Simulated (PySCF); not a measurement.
Isomers of H8OSi3. All species are isolated molecules in the gas phase. One relaxed conformer stands for each flexible species; it need not be the lowest. Strings in code marks are SMILES.

All values below come from B3LYP-D3(BJ)/def2-TZVP // PBE0-D3(BJ)/def2-TZVP (PySCF). B3LYP has the VWN-RPA correlation part, as in Gaussian. Delta-SCF ions had no search for a lower state. Excitations are Tamm–Dancoff values on a coarser integration grid. The basis has no diffuse functions, so Rydberg states are missing or too high.

```json
[
 {"species": "`O[SiH]([SiH3])[SiH3]` (H–O–Si–Si torsion 57°)", "S1 excitation (TDA) (eV)": "5.53", "S1 oscillator strength": "0.026", "vertical ionisation energy (Delta-SCF) (eV)": "9.43"},
 {"species": "`[SiH3]O[SiH2][SiH3]` (Si–O–Si–Si torsion 9°)", "S1 excitation (TDA) (eV)": "6.09", "S1 oscillator strength": "0.014", "vertical ionisation energy (Delta-SCF) (eV)": "9.88"},
 {"species": "`[SiH2]([SiH2][SiH3])O` (H–O–Si–Si torsion 178°, O–Si–Si–Si torsion 51°)", "S1 excitation (TDA) (eV)": "?", "S1 oscillator strength": "?", "vertical ionisation energy (Delta-SCF) (eV)": "9.65"}
]
```

### Question
What belongs in the gaps?

### Answer

- `[SiH2]([SiH2][SiH3])O` (H–O–Si–Si torsion 178°, O–Si–Si–Si torsion 51°), S1 excitation (TDA) (eV): 6.04
- `[SiH2]([SiH2][SiH3])O` (H–O–Si–Si torsion 178°, O–Si–Si–Si torsion 51°), S1 oscillator strength: 0.079
